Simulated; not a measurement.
Np I, configuration [Rn] 5f4.5 7s1.5 7p1 (fractional occupations, a model configuration).

All-electron calculation, Dirac Kohn-Sham, PBE, spin-unpolarised, spherical densities, finite nucleus; open shells are shared between the two j in proportion to 2j + 1; Fermi nuclear charge, rms radius 5.7436 fm. Program: a radial shooting solver on a logarithmic mesh with Libxc functionals.

Energy parts (hartree):
total: -28859.9474
kinetic: 35496.9145
electron-nucleus: -74616.2104
Hartree: 10747.4567
exchange-correlation: -488.1082

Orbitals (lengths in bohr, moments of r in powers of bohr; <r^-3> diverges for s and p1/2; r(max) is where P^2 peaks):
| orbital | occ. | eigenvalue (hartree) | <r^-3> | <r> | <r^2> | r(max) |
|---|---|---|---|---|---|---|
| 1s1/2 | 2 | -4363.432 | - | 0.01344 | 0.0002542 | 0.007972 |
| 2s1/2 | 2 | -818.3631 | - | 0.05562 | 0.003737 | 0.04778 |
| 2p1/2 | 2 | -790.2862 | - | 0.04494 | 0.002565 | 0.03397 |
| 2p3/2 | 4 | -641.8696 | 36750 | 0.05531 | 0.003729 | 0.04303 |
| 3s1/2 | 2 | -207.3388 | - | 0.1448 | 0.02417 | 0.1349 |
| 3p1/2 | 2 | -194.3676 | - | 0.1359 | 0.02167 | 0.1247 |
| 3p3/2 | 4 | -160.0752 | 9159 | 0.1545 | 0.02778 | 0.1427 |
| 3d3/2 | 4 | -139.2857 | 1632 | 0.1332 | 0.02081 | 0.1097 |
| 3d5/2 | 6 | -132.3670 | 1248 | 0.1387 | 0.02244 | 0.1144 |
| 4s1/2 | 2 | -53.18930 | - | 0.3146 | 0.1119 | 0.3001 |
| 4p1/2 | 2 | -47.28587 | - | 0.3126 | 0.1113 | 0.2958 |
| 4p3/2 | 4 | -38.29727 | 2430 | 0.3493 | 0.1386 | 0.3305 |
| 4d3/2 | 4 | -28.83256 | 407.0 | 0.3456 | 0.1377 | 0.3181 |
| 4d5/2 | 6 | -27.18415 | 302.8 | 0.3566 | 0.1463 | 0.3281 |
| 4f5/2 | 6 | -14.74027 | 75.20 | 0.3448 | 0.1392 | 0.2784 |
| 4f7/2 | 8 | -14.30668 | 70.28 | 0.3502 | 0.1434 | 0.2827 |
| 5s1/2 | 2 | -11.88736 | - | 0.6540 | 0.4782 | 0.6220 |
| 5p1/2 | 2 | -9.57112 | - | 0.6793 | 0.5182 | 0.6391 |
| 5p3/2 | 4 | -7.41788 | 579.7 | 0.7585 | 0.6458 | 0.7110 |
| 5d3/2 | 4 | -4.01100 | 80.46 | 0.8477 | 0.8163 | 0.7667 |
| 5d5/2 | 6 | -3.69107 | 58.97 | 0.8758 | 0.8715 | 0.7902 |
| 6s1/2 | 2 | -1.84027 | - | 1.447 | 2.338 | 1.324 |
| 6p1/2 | 2 | -1.17151 | - | 1.618 | 2.945 | 1.445 |
| 6p3/2 | 4 | -0.82562 | 88.58 | 1.863 | 3.910 | 1.643 |
| 7s1/2 | 1.5 | -0.18797 | - | 3.959 | 17.69 | 3.409 |
| 5f5/2 | 1.92857 | -0.18475 | 6.310 | 1.420 | 2.544 | 1.016 |
| 5f7/2 | 2.57143 | -0.15059 | 5.676 | 1.474 | 2.772 | 1.038 |
| 7p1/2 | 0.333333 | -0.08468 | - | 5.147 | 30.21 | 4.325 |
| 7p3/2 | 0.666667 | -0.06045 | 6.173 | 5.992 | 40.95 | 5.014 |

The highest occupied level is 7p3/2 at -1.645 eV. The density falls to 0.001 e/bohr^3 at r = 5.53 bohr. Summed over all electrons, <r^2> = 120.1 bohr^2, which gives a Langevin (diamagnetic) susceptibility term of -95.1 x 10^-6 cm^3/mol.

Run time: the calculation behind this took 0.28 s on one thread (processor not recorded).
